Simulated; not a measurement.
Reactions of C2H5BOS (`BCC(O)=S`).

Isolated molecules relaxed with PBE0-D4/def2-TZVP; ΔE leaves out vibrations. CCSD(T)/CBS is the MP2 limit (def2-TZVPP, def2-QZVPP) plus CCSD(T) − MP2 in def2-TZVPP, frozen cores. This one scheme is used for every species, atoms too. Functionals use def2-TZVPP. Open shells (•) are unrestricted, without spin–orbit coupling. Spin–orbit coupling would lower the free atoms: a little for B, C, O, S. def2 core potentials past Kr. For I outer-core shells are correlated without core-valence functions, so the limit isn't a true one: a few kJ/mol of doubt a bond, and 10 to 20 or more in all where bonds break to atoms. Each species was taken in one conformer, which may not be the lowest. Close contacts that the SMILES don't draw, and that count in the energies: I···B 2.50 Å in `BCI`; N···B 1.97 Å in `B/C=N\BF`.

| reaction | ωB97M-V (eV) | PBE-D4 (eV) | CCSD/CBS(def2) (eV) | CCSD(T)/CBS(def2) (eV) |
| --- | --- | --- | --- | --- |
| `BCC(O)=S` + HI → `BCI` + `OC=S` | 0.07 | -0.04 | 0.01 | -0.04 |
| `BCC(O)=S` + NH₃ → `NCC(O)=S` + BH₃ | 0.67 | 0.74 | 0.67 | 0.69 |
| `BCC(O)=S` + H₂ → `CC(O)=S` + BH₃ | -0.35 | -0.23 | -0.41 | -0.35 |
| `BCC(O)=S` + `C=NBF` → `B/C=N\BF` + `CC(O)=S` | -0.21 | -0.27 | -0.16 | -0.22 |
| `BCC(O)=S` + H₂S → `OC(=S)S` + `BC` | -0.15 | -0.24 | -0.11 | -0.13 |
| `BCC(O)=S` + `OC[SiH2]Cl` → `BOC[SiH2]Cl` + `CC(O)=S` | -1.75 | -1.68 | -1.75 | -1.75 |
| `BCC(O)=S` + `CNBN` → `BNBNC` + `CC(O)=S` | -1.47 | -1.44 | -1.46 | -1.48 |
| `BCC(O)=S` → B• + 2 C• + 5 H• + O• + S• | 39.69 | 40.75 | 38.58 | 39.32 |
| `BCC(O)=S` + `O[SiH](S)Cl` → `BO[SiH](S)Cl` + `CC(O)=S` | -1.57 | -1.48 | -1.58 | -1.57 |
| `BCC(O)=S` + SiH₄ → `BC[SiH3]` + `OC=S` | -0.31 | -0.31 | -0.32 | -0.32 |

Largest T1 diagnostic: 0.018, for `OC=S`.

Wall-clock times of runs on species here (2 to 13 atoms): PBE-D4/def2-TZVPP single point (22 runs), 0.1 to 3.5 s each on 2 to 4 threads; CCSD(T)/def2-QZVPP single point (8 runs), 0.15 to 38 s each on 2 threads, plus one NVIDIA H100 GPU for one of the runs; PBE0-D4/def2-TZVP relaxation (22 runs), 0.15 to 56 s each on 2 to 4 threads; PBE0-D4/def2-TZVP vibrational analysis (18 runs), 0.15 s to 2.6 min each on 2 to 4 threads. They ran on various AMD EPYC, Arm Neoverse and Intel Xeon processors (where recorded). Some hosts and some GPUs were shared, and the program was a development build.
